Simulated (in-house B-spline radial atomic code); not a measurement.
Response and correlation along the 68-electron series, closed shell [Xe] 4f14; the second-order energy is extrapolated in partial waves. Computed with a B-spline radial code for spherical atoms: relativistic RPA and second-order many-body perturbation theory on Dirac-Hartree-Fock.

For ions that NIST doesn't list, the configuration is carried over from the isoelectronic series.

```
  ion    Z  dipole polarisability (bohr³)  quadrupole polarisability (bohr⁵)  ratio of RPA to uncoupled dipole  second order correlation energy (Eh)  C6 of two such ions (Eh bohr⁶)
Sg38+  106                        0.08813                           0.016819                           0.87487                               -5.1275                        0.063388
Bh39+  107                       0.082814                           0.015189                           0.87634                               -5.1405                         0.05764
Hs40+  108                       0.077893                           0.013738                            0.8778                                -5.154                        0.052493
Mt41+  109                       0.073331                           0.012444                           0.87927                               -5.1677                        0.047873
Ds42+  110                              ?                                  ?                                 ?                                     ?                               ?
Rg43+  111                              ?                                  ?                                 ?                                     ?                               ?
Cn44+  112                       0.061506                          0.0093248                           0.88364                               -5.2117                        0.036613
Fl46+  114                       0.054924                          0.0077424                           0.88653                               -5.2437                        0.030815
Mc47+  115                       0.051962                          0.0070677                           0.88796                               -5.2606                        0.028321
Lv48+  116                       0.049195                          0.0064594                           0.88939                               -5.2783                        0.026058
Ts49+  117                              ?                                  ?                                 ?                                     ?                               ?
Og50+  118                        0.04419                          0.0054138                           0.89223                               -5.3161                        0.022134
```

Problem. Fill in the row of Ds42+.

Solution. dipole polarisability (bohr³): 0.069097; quadrupole polarisability (bohr⁵): 0.011288; ratio of RPA to uncoupled dipole: 0.88073; second order correlation energy (Eh): -5.1818; C6 of two such ions (Eh bohr⁶): 0.043721.

Problem. Fill in the row of Rg43+.

Solution. dipole polarisability (bohr³): 0.065164; quadrupole polarisability (bohr⁵): 0.010253; ratio of RPA to uncoupled dipole: 0.88219; second order correlation energy (Eh): -5.1966; C6 of two such ions (Eh bohr⁶): 0.039984.

Problem. Fill in the row of Ts49+.

Solution. dipole polarisability (bohr³): 0.046609; quadrupole polarisability (bohr⁵): 0.0059102; ratio of RPA to uncoupled dipole: 0.89082; second order correlation energy (Eh): -5.2966; C6 of two such ions (Eh bohr⁶): 0.024003.

Problem. How fast does the dipole polarisability fall along the series?

Solution. From 0.08813 to 0.04419 bohr³; a fit of its logarithm against log Z from Z = 106 to 118 has slope -6.43.

Timing: 11 timed runs behind this needed 14 to 54 s of wall time each (median 16 s), on one thread (processor not recorded).
